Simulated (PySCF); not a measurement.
PySCF input (TPSS/def2-TZVPD):

```python
from pyscf import gto, scf, dft

mol = gto.M(
    atom='''
    F    -1.32388716   -0.37054190    0.06138857
    Si   -0.01157226    0.43205305   -0.00961660
    F     1.34188846   -0.30154062   -0.04642942
    ''',
    basis='def2-tzvpd',
    charge=1,
    spin=1,
    verbose=4,
)

mf = dft.UKS(mol, xc='tpss').density_fit(auxbasis='def2-universal-jkfit')
mf.grids.level = 3
mf.conv_tol = 1e-9
mf.max_cycle = 100
mf.max_memory = 1500
mf.kernel()
if not mf.converged:
    mf = mf.newton()
    mf.kernel(mf.make_rdm1())
for _ in range(2):
    mo, _, stable, _ = mf.stability(return_status=True)
    if stable:
        break
    mf.kernel(mf.make_rdm1(mo, mf.mo_occ))
mf.analyze()
```

Output from the last SCF cycle on, as far as orbital 104 of 123:

```
Extra cycle  E= -489.018679652291  delta_E= 5.12e-12  |g|= 6.29e-06  |ddm|= 8.65e-06
converged SCF energy = -489.018679652291  <S^2> = 0.75229247  2S+1 = 2.0022912
uhf_internal: lowest eigs of H = [1.20543442 1.21323638 1.21615591]
<class 'pyscf.df.df_jk.DFUKS'> wavefunction is stable in the internal stability analysis
**** SCF Summaries ****
Total Energy =                        -489.018679652291041
Nuclear Repulsion Energy =             102.657444291703484
One-electron Energy =                 -874.223248003270555
Two-electron Energy =                  282.547124059275973
Two-electron Coulomb Energy =          324.200380895722105
DFT Exchange-Correlation Energy =      -41.653256836446118
HOMO-LUMO gap [eV] =                     2.211288425883155
**** MO energy ****
                             alpha | beta                alpha | beta
MO #1   energy= -66.1075980890357  | -66.1038979362889  occ= 1 | 1
MO #2   energy= -24.7364324214286  | -24.7330004153014  occ= 1 | 1
MO #3   energy= -24.7364283437506  | -24.7329963422857  occ= 1 | 1
MO #4   energy= -5.53186572440736  | -5.52706780629426  occ= 1 | 1
MO #5   energy= -3.91078001578576  | -3.90619970938744  occ= 1 | 1
MO #6   energy= -3.90635458285031  | -3.89999331236126  occ= 1 | 1
MO #7   energy= -3.90375561488447  | -3.8985683490987   occ= 1 | 1
MO #8   energy= -1.45218933474187  | -1.44488212198732  occ= 1 | 1
MO #9   energy= -1.43727435191056  | -1.43001217910622  occ= 1 | 1
MO #10  energy= -0.819638579590276 | -0.802456871643055 occ= 1 | 1
MO #11  energy= -0.759968934629802 | -0.746836524689869 occ= 1 | 1
MO #12  energy= -0.719994505113093 | -0.713692586508262 occ= 1 | 1
MO #13  energy= -0.717507437582762 | -0.711650634487906 occ= 1 | 1
MO #14  energy= -0.692940628543731 | -0.691770927106482 occ= 1 | 1
MO #15  energy= -0.684043943579242 | -0.68071325136155  occ= 1 | 1
MO #16  energy= -0.582181629522111 | -0.50091827806115  occ= 1 | 0
MO #17  energy= -0.399507974206109 | -0.34783386566555  occ= 0 | 0
MO #18  energy= -0.279298459958207 | -0.252884346908108 occ= 0 | 0
MO #19  energy= -0.251065179818088 | -0.213767514837225 occ= 0 | 0
MO #20  energy= -0.150704086858578 | -0.132576141297374 occ= 0 | 0
MO #21  energy= -0.118099462941676 | -0.0986605437041927 occ= 0 | 0
MO #22  energy= -0.105153953339382 | -0.0913509539535539 occ= 0 | 0
MO #23  energy= -0.0884996070719034 | -0.0775966069004134 occ= 0 | 0
MO #24  energy= -0.0840338928197138 | -0.0743512281914782 occ= 0 | 0
MO #25  energy= -0.0818401406667179 | -0.0727249441077043 occ= 0 | 0
MO #26  energy= -0.0765509726995203 | -0.0622733917686499 occ= 0 | 0
MO #27  energy= -0.0608514755598146 | -0.0549083280018658 occ= 0 | 0
MO #28  energy= -0.042384959587371 | -0.0298307090545814 occ= 0 | 0
MO #29  energy= 0.00606297842914039 | 0.0142624878467538 occ= 0 | 0
MO #30  energy= 0.00787101853054767 | 0.0161376304916905 occ= 0 | 0
MO #31  energy= 0.0226768301326681 | 0.0315235297942388 occ= 0 | 0
MO #32  energy= 0.0407822288727855 | 0.0721682788296972 occ= 0 | 0
MO #33  energy= 0.0539454371286808 | 0.0803269948204019 occ= 0 | 0
MO #34  energy= 0.0682826887643874 | 0.0810075960225853 occ= 0 | 0
MO #35  energy= 0.0893363494854064 | 0.0990430202718246 occ= 0 | 0
MO #36  energy= 0.0912725165293172 | 0.102383906197651  occ= 0 | 0
MO #37  energy= 0.0951818184157261 | 0.113140525264732  occ= 0 | 0
MO #38  energy= 0.129289310927646  | 0.137193415418547  occ= 0 | 0
MO #39  energy= 0.157067483650514  | 0.160650326921642  occ= 0 | 0
MO #40  energy= 0.177995884994749  | 0.188050716083069  occ= 0 | 0
MO #41  energy= 0.240308346966359  | 0.251613723201369  occ= 0 | 0
MO #42  energy= 0.251908816101258  | 0.260281147952172  occ= 0 | 0
MO #43  energy= 0.263192673852195  | 0.270465896962259  occ= 0 | 0
MO #44  energy= 0.297620785495455  | 0.314182571373275  occ= 0 | 0
MO #45  energy= 0.339889323426921  | 0.340446907960057  occ= 0 | 0
MO #46  energy= 0.350374752254675  | 0.35637790712356   occ= 0 | 0
MO #47  energy= 0.372672688480466  | 0.377768321424769  occ= 0 | 0
MO #48  energy= 0.385763444714228  | 0.388040494996138  occ= 0 | 0
MO #49  energy= 0.396393671759113  | 0.399674149277518  occ= 0 | 0
MO #50  energy= 0.438324817960289  | 0.442309530939371  occ= 0 | 0
MO #51  energy= 0.455968477984866  | 0.465854239421056  occ= 0 | 0
MO #52  energy= 0.493039311902954  | 0.501415975708294  occ= 0 | 0
MO #53  energy= 0.565295118115789  | 0.579880487553022  occ= 0 | 0
MO #54  energy= 0.612023590361038  | 0.619776654111372  occ= 0 | 0
MO #55  energy= 0.615000134770604  | 0.626363377771224  occ= 0 | 0
MO #56  energy= 0.668715829342518  | 0.685455032172332  occ= 0 | 0
MO #57  energy= 0.681641329439989  | 0.703336329651682  occ= 0 | 0
MO #58  energy= 0.705290848667923  | 0.724896883915331  occ= 0 | 0
MO #59  energy= 0.737661145944174  | 0.747294411713191  occ= 0 | 0
MO #60  energy= 0.750557456863097  | 0.763850278254946  occ= 0 | 0
MO #61  energy= 0.77707961659055   | 0.795702083807282  occ= 0 | 0
MO #62  energy= 0.805667696954113  | 0.814131858722759  occ= 0 | 0
MO #63  energy= 0.82998756143429   | 0.859218976889127  occ= 0 | 0
MO #64  energy= 0.839707489216099  | 0.861067672432326  occ= 0 | 0
MO #65  energy= 0.856818246872075  | 0.861397382661194  occ= 0 | 0
MO #66  energy= 0.877111527895495  | 0.893217276801447  occ= 0 | 0
MO #67  energy= 0.922706297856494  | 0.937310203968987  occ= 0 | 0
MO #68  energy= 0.93842147713853   | 0.94664701134006   occ= 0 | 0
MO #69  energy= 1.06288264564906   | 1.08792506215285   occ= 0 | 0
MO #70  energy= 1.09895723902673   | 1.11214500510275   occ= 0 | 0
MO #71  energy= 1.12713141010188   | 1.14859302838664   occ= 0 | 0
MO #72  energy= 1.19878320714789   | 1.21422788708256   occ= 0 | 0
MO #73  energy= 1.20963111756464   | 1.21539249761706   occ= 0 | 0
MO #74  energy= 1.32498651042025   | 1.34919619346373   occ= 0 | 0
MO #75  energy= 1.46606542656387   | 1.48015509767647   occ= 0 | 0
MO #76  energy= 1.90538033912248   | 1.90658112246529   occ= 0 | 0
MO #77  energy= 1.92620836367826   | 1.92964390450451   occ= 0 | 0
MO #78  energy= 1.95142574761242   | 1.95720457917967   occ= 0 | 0
MO #79  energy= 1.96254714141819   | 1.96609635603065   occ= 0 | 0
MO #80  energy= 2.08457598500776   | 2.08952134072281   occ= 0 | 0
MO #81  energy= 2.12899749595073   | 2.139241536602     occ= 0 | 0
MO #82  energy= 2.16965031872136   | 2.17660860522716   occ= 0 | 0
MO #83  energy= 2.34796233657068   | 2.35641958802914   occ= 0 | 0
MO #84  energy= 2.40044070418931   | 2.40792921175112   occ= 0 | 0
MO #85  energy= 2.53739914451035   | 2.54518936117336   occ= 0 | 0
MO #86  energy= 2.97117931460375   | 2.97413653270213   occ= 0 | 0
MO #87  energy= 3.03732385729731   | 3.0404349594827    occ= 0 | 0
MO #88  energy= 3.11257011142822   | 3.1174353770397    occ= 0 | 0
MO #89  energy= 3.11438585258721   | 3.12109215762706   occ= 0 | 0
MO #90  energy= 3.47513439301019   | 3.48457301169948   occ= 0 | 0
MO #91  energy= 3.58759907806598   | 3.59624838295081   occ= 0 | 0
MO #92  energy= 3.89030038081755   | 3.89895209061479   occ= 0 | 0
MO #93  energy= 3.96256555577738   | 3.97032759789705   occ= 0 | 0
MO #94  energy= 5.63955404398742   | 5.65396244541156   occ= 0 | 0
MO #95  energy= 5.80682753314755   | 5.82162995037296   occ= 0 | 0
MO #96  energy= 6.0548925926358    | 6.06276845526546   occ= 0 | 0
MO #97  energy= 6.52774212458424   | 6.53287089960834   occ= 0 | 0
MO #98  energy= 6.53735401903012   | 6.54030868400206   occ= 0 | 0
MO #99  energy= 6.54046919852676   | 6.54581265806299   occ= 0 | 0
MO #100 energy= 6.54164380922454   | 6.54594320664165   occ= 0 | 0
MO #101 energy= 6.54442402000187   | 6.5483922653993    occ= 0 | 0
MO #102 energy= 6.56514574126274   | 6.57201614469674   occ= 0 | 0
MO #103 energy= 6.58559922967838   | 6.59261995406971   occ= 0 | 0
MO #104 energy= 6.59105068963093   | 6.59625592597687   occ= 0 | 0
```
